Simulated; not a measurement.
Consider the ligand exchange at the Si–C bond: `N=C([SiH3])CCl` + `O[Si]F` → `F[Si]O[SiH3]` + `N=CCCl`.

Isolated molecules relaxed with PBE0-D4/def2-TZVP; ΔE leaves out vibrations. CBS: MP2 limit from def2 TZ/QZ plus the TZ coupled-cluster correction, frozen cores. This one scheme is used for every species. DFT in def2-TZVPP. Each species was taken in one conformer, which may not be the lowest.

Q: Is it downhill or uphill in electronic energy at CCSD(T)/CBS, and by how much? (Best estimate.)

A: the program gave: Downhill: ΔE = -1.14 eV.

Q: What do these levels give: ωB97X-V, ωB97M-V, HF/def2-TZVPP, MP2/def2-TZVPP, MP2/CBS(def2), CCSD/CBS(def2)? (Estimate.)

A: the program gave: ωB97X-V -1.14, ωB97M-V -1.13, HF/def2-TZVPP -1.42, MP2/def2-TZVPP -1.15, MP2/CBS(def2) -1.14, CCSD/CBS(def2) -1.18 eV.

Largest T1 diagnostic among the species: 0.015.

From PBE to PBE0 (25 % exact exchange), in def2-TZVPP and without D4, ΔE moves by −0.08 eV. In def2-TZVPP, CCSD(T) changes the Hartree–Fock value by +0.28 eV (the triples alone add +0.05 eV) and MP2 changes it by +0.27 eV.

Wall-clock times of runs on species here (4 to 11 atoms): PBE0-D4/def2-TZVPP single point (4 runs), 0.9 to 3.1 s each on 2 to 4 threads; PBE0-D4/def2-TZVP vibrational analysis (3 runs), 25 to 96 s each on 2 threads. They ran on Arm Neoverse V1 or Arm Neoverse V2 (where recorded). Some hosts were shared with other jobs. The program was a development build.
